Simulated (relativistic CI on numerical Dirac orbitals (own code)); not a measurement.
Forbidden lines of Rn12+

Computed by Dirac-Coulomb-Breit CI, orbitals from a KLI potential per configuration, QED by a radiative potential, unscaled Slater integrals (own radial code, finite nucleus).

Configurations in the expansion (outside the closed core [Kr] 4d10 4f14): 5s²5p⁶5d⁶, 5s²5p⁶5d⁵5f, 5s²5p⁶5d⁵6s, 5s²5p⁵5d⁷, 5s²5p⁶5d⁵6p, 5s²5p⁶5d⁵5g, 5s5p⁶5d⁷, 5s²5p⁶5d⁴6s6p, 5s²5p⁶5d⁴5f6s, 5s²5p⁵5d⁶5f, 5s²5p⁶5d⁵7s, 5s²5p⁵5d⁶5g, 5s²5p⁶5d⁵7p, 5s²5p⁵5d⁶6s, 5s²5p⁶5d⁵8s, 5s²5p⁶5d⁴6s², 5s²5p⁶5d³5f6s², 5s²5p⁶5d³6s²6p, 5s²5p⁶5d³5g6s², 5p⁶5d⁸, 5p⁵5d⁹, 5s5p⁶5d⁵6s², 5s5p⁶5d⁴5f6s², 5s5p⁶5d⁴6s²6p, 5s5p⁶5d⁴5g6s². Double excitations out of closed p, d and f shells are left out; levels of such configurations are missing from the list, as are those of other unlisted configurations, and high levels can miss mixing partners. These lack a partner that the ground configuration has and come out too high: 5s²5p⁵5d⁶5f, 5s²5p⁵5d⁶5g, 5s²5p⁵5d⁶6s.

| λ vac (Å) | Lower | Upper | Type | A (s⁻¹) | E lower (cm⁻¹) | E upper (cm⁻¹) |
| --- | --- | --- | --- | --- | --- | --- |
| 1068.9 | 5s²5p⁶5d⁶ ⁵D4 [6] | 5s²5p⁶5d⁶ ³F4 [28] | M1 | 4.34e+02 | 38118.0 | 131672.0 |
| 1170.3 | 5s²5p⁶5d⁶ ⁵D4 [1] | 5s²5p⁶5d⁶ ³F4 [18] | M1 | 2.46e+02 | 0.0 | 85447.3 |
| 1178.2 | 5s²5p⁶5d⁶ ⁵D4 [1] | 5s²5p⁶5d⁶ ³F3 [17] | M1 | 4.21e+02 | 0.0 | 84871.9 |
| 1599.7 | 5s²5p⁶5d⁶ ⁵D3 [3] | 5s²5p⁶5d⁶ ¹F3 [20] | M1 | 1.01e+03 | 30092.5 | 92605.6 |
| 1616.2 | 5s²5p⁶5d⁶ ³G5 [7] | 5s²5p⁶5d⁶ ¹G4 [24] | M1 | 9.37e+02 | 48762.9 | 110635.6 |
| 1655.3 | 5s²5p⁶5d⁶ ⁵D2 [11] | 5s²5p⁶5d⁶ ³P1 [27] | M1 | 3.86e+03 | 69752.2 | 130164.2 |
| 1678.1 | 5s²5p⁶5d⁶ ⁵D4 [1] | 5s²5p⁶5d⁶ ³G3 [10] | M1 | 5.97e+02 | 0.0 | 59591.2 |
| 1822.5 | 5s²5p⁶5d⁶ ³G4 [13] | 5s²5p⁶5d⁶ ³F4 [28] | M1 | 6.08e+02 | 76803.0 | 131672.0 |
| 1835.3 | 5s²5p⁶5d⁶ ⁵D4 [6] | 5s²5p⁶5d⁶ ¹F3 [20] | M1 | 7.33e+02 | 38118.0 | 92605.6 |
| 1949.1 | 5s²5p⁶5d⁶ ⁵D3 [3] | 5s²5p⁶5d⁶ ³D2 [15] | M1 | 7.00e+02 | 30092.5 | 81399.3 |
| 2050.7 | 5s²5p⁶5d⁶ ⁵D4 [1] | 5s²5p⁶5d⁶ ³G5 [7] | M1 | 2.01e+02 | 0.0 | 48762.9 |
| 2104.2 | 5s²5p⁶5d⁶ ³H6 [8] | 5s²5p⁶5d⁶ ¹I6 [21] | M1 | 6.57e+02 | 48965.8 | 96489.3 |
| 2112.9 | 5s²5p⁶5d⁶ ⁵D4 [6] | 5s²5p⁶5d⁶ ³F4 [18] | M1 | 1.74e+03 | 38118.0 | 85447.3 |
| 2148.5 | 5s²5p⁶5d⁶ ³P2 [2] | 5s²5p⁶5d⁶ ³F2 [9] | M1 | 7.95e+02 | 11746.0 | 58290.0 |
| 2415.4 | 5s²5p⁶5d⁶ ³G5 [7] | 5s²5p⁶5d⁶ ³H5 [19] | M1 | 3.92e+02 | 48762.9 | 90163.3 |
| 2427.3 | 5s²5p⁶5d⁶ ³H6 [8] | 5s²5p⁶5d⁶ ³H5 [19] | M1 | 7.57e+02 | 48965.8 | 90163.3 |
| 2521.5 | 5s²5p⁶5d⁶ ⁵D3 [3] | 5s²5p⁶5d⁶ ⁵D2 [11] | M1 | 1.74e+03 | 30092.5 | 69752.2 |
| 2623.4 | 5s²5p⁶5d⁶ ⁵D4 [1] | 5s²5p⁶5d⁶ ⁵D4 [6] | M1 | 1.02e+03 | 0.0 | 38118.0 |
| 2726.0 | 5s²5p⁶5d⁶ ³G5 [7] | 5s²5p⁶5d⁶ ³F4 [18] | M1 | 4.60e+02 | 48762.9 | 85447.3 |
| 3323.1 | 5s²5p⁶5d⁶ ⁵D4 [1] | 5s²5p⁶5d⁶ ⁵D3 [3] | M1 | 6.88e+02 | 0.0 | 30092.5 |

Terms are leading LS components. Brackets give the number of a level in order of energy, since labels repeat. The list gives strong lines, with weight on those to low levels, among the lowest 400 of 9941 levels, so that lines to higher ones, which can be the strongest, are missing. Levels whose partners in the same complex of configurations lie outside the list can be far off, and so can their lines. Rates are taken at the computed energies, electric ones in the length gauge.

At this charge energies of transitions that change n are usually good to better than 1 %, and those within a shell (Δn = 0) to a few per cent. Terms inside the open d or f shell come out 10 to 20 % too wide with unscaled integrals. Levels and lines within the n = 5 or 6 shells can be off by up to 10 % or somewhat more, and those that change n by about 2 %, since core polarisation is missing.

LS names give the leading component of a level, which can be under half, so a name can repeat, a term be missing and a line seem to break the LS rules.

Timing: the run behind this took 18 s of wall time on one thread of Intel Xeon Platinum 8223CL (Skylake/Cascade Lake). The host was shared, so the time is rough.
